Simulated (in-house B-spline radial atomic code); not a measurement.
## Solving the quasi-particle equation for 6d up of the meitnerium ion Mt⁴⁺

Configuration [Rn] 5f14 6d5, highest spin, start Hartree-Fock, empty levels kept to 1000 hartree. Computed with an all-electron radial atomic-structure program (B-spline basis): all electrons, scalar-relativistic (spin-free one-electron X2C), finite nucleus, each spin shell either full or empty, empty states to l = 9 with an (l + 1/2)⁻⁴ tail; G0W0 by contour deformation at full frequency.

Without the two-electron picture change, the correlation of inner shells comes somewhat too large for so heavy an element.

At the mean-field level ε = -53.69 eV the matrix elements are Σx = -31.362 eV, v_xc = -31.362 eV and Σc(ε) = -0.674 eV, and the slope of the correlation self-energy is dΣc/dω = -0.0314. The quasi-particle energy solves E = ε + Σx − v_xc + Σc(E).

(1) What does the linearised equation give?

(2) How does that compare with the full solution and with static screening?

Answers

(1) Z = 1/(1 − dΣc/dω) = 1/1.0314 = 0.9696. The first-order shift is Σx − v_xc + Σc(ε) = -31.362 − (-31.362) + (-0.674) = -0.674 eV, so E ≈ ε + Z × shift = -53.69 + 0.9696 × (-0.674) = -54.344 eV.

(2) Solving the equation at full frequency dependence gives E = -54.343 eV, where Σc = -0.653 eV and the weight is 0.969; the linearised value is off by 0 meV. Leaving Z out would give -54.364 eV. Static COHSEX puts -2.575 eV in place of Σc and gives -56.265 eV, 1.92 eV deeper.

Time and hardware: the calculation behind this took 7 s (wall time) on one thread of Intel Xeon Platinum 8375C (Ice Lake). The host was shared with other jobs, which can slow a run.
